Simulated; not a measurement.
The same redistribution along the group O, S, Se.

Computed with an electronic-structure code on PBE0-D4/def2-TZVP structures; ΔE is electronic, products minus reactants. CCSD(T)/CBS adds triple-zeta CCSD(T) − MP2 to the extrapolated MP2 energy (def2 sets, frozen cores). DFT in def2-TZVPP. For Ge, Se outer-core shells are correlated without core-valence functions, which leaves a few kJ/mol of doubt a bond. Scalar relativity is left out up to krypton. One conformer a species, not always the lowest.

```csv
reaction,ωB97M-V (kJ/mol),B2PLYP (kJ/mol),CCSD(T)/CBS(def2) (kJ/mol)
`[GeH3][O][GeH3]` + `[F][GeH2][CH2][SiH3]` → `[F][GeH2][CH2][GeH3]` + `[SiH3][O][GeH3]`,-56,-58,-60
`[GeH3][S][GeH3]` + `[F][GeH2][CH2][SiH3]` → `[F][GeH2][CH2][GeH3]` + `[SiH3][S][GeH3]`,2,1,-2
`[GeH3][Se][GeH3]` + `[F][GeH2][CH2][SiH3]` → `[F][GeH2][CH2][GeH3]` + `[SiH3][Se][GeH3]`,11,10,6
```

Largest T1 diagnostic: 0.012, for `[GeH3][O][GeH3]`.

Wall times of runs on species here: PBE0-D4/def2-TZVP vibrational analysis (6 runs), 61 s to 2.4 min each. They ran on 2 to 4 threads of various Arm Neoverse and Intel Xeon processors (where recorded). Some shared hosts; development build.
